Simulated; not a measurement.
Results at the PBE0-D4/def2-TZVP geometry: LUMO energy (B3LYP/def2-TZVPP) -0.23 eV; ideal-gas entropy at 298 K and 1 bar (rigid rotor, harmonic PBE0-D4/def2-TZVP) 331 J/(mol·K); size of the dipole moment (PBE/def2-TZVPP) 1.30 D.

Each molecule was computed in one conformer, which needn't be the lowest.

**Question.** Which molecule gave them?
A. `FCS[SiH3]`
B. `CSBO`
C. `FC1=C[SiH2]O1`
D. `C[SiH](F)S`

**Answer.** A. The others give `C[SiH](F)S`: 0.05, 330, 1.98; `CSBO`: -0.14, 318, 2.04; `FC1=C[SiH2]O1`: -0.69, 297, 1.74.

B3LYP here is the variant with VWN-RPA as its local correlation; programs differ in this.

Wall times of runs on species here: PBE0-D4/def2-TZVP vibrational analysis (4 runs), 81 s to 2.3 min each. They ran on 2 threads of Arm Neoverse V1 or Arm Neoverse V2 (where recorded). Some shared hosts; development build.
